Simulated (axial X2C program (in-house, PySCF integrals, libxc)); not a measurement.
## What spin–orbit coupling does to AtS⁺

All values were computed with an axial X2C code built on PySCF integrals. Spin-free means the one-electron spin-free X2C Hamiltonian; two-component (2c) means X2C with spin–orbit coupling and atomic mean-field two-electron Coulomb and Gaunt terms, so the difference of the two also holds small scalar two-electron terms. Basis: At dyall-cv3z [12s14p10d5f1g], S dyall-av3z [9s8p3d2f] (cores contracted in-house); Gaussian nuclei, density fitting, unrestricted open shells. Masses: At 209.987 u, S 31.972 u.

Spin-free state: M_S = 1, Λ = 0 (beyond evenly filled blocks: π+α, π-α); fragments At+ + S.

```csv
level,Re (Å),ωe (cm⁻¹),De (eV),μ (D)
M06,2.314,441.8,3.634,1.06
```

Dipoles are positive if S is the positive end and refer to the centre of mass.

Two-component determinant lowest at the distance of the search:

Ω = 0 (closed shell); fragments At+ + S.

```
level  Re (Å)  ωe (cm⁻¹)  De (eV)  μ (D)
  M06   2.324      432.9    2.651  -0.30
```

From the two tables, how do the constants change at the M06 level (2c against spin-free)?

At the M06 level Re increases by 0.010 Å and ωe drops by 8.9 cm⁻¹; De changes by -0.983 eV.

The state is one determinant whose occupation by symmetry is held fixed; it was picked as the lowest of a PBE0 search that is not exhaustive. Closed shells are restricted here (equal orbitals for both partners); the stretched side of such a curve lies too high. De is counted from the lowest determinant-based energies of the atoms at the same level, without counterpoise correction. Other states lie close and PBE0, whose exact exchange favours high spin, may order them wrongly; the determinant shown need not be the ground state. The nearest other spin-free determinant of the search, M_S = 0, Λ = 2, lies 0.71 eV up at the distance of the search. The functionals have no current-density term, which raises determinants with orbital currents, atoms included. The 2c closed shell (π1/2)² is the Ω = 0⁺ component of the spin-free π² triplet, mixed with the ¹Σ⁺ state; no single spin-free determinant represents it.

Of two timed runs behind this (inputs of 2 atoms), the shorter took 9 s of wall time and the longer 11 s, on one thread (processor not recorded).
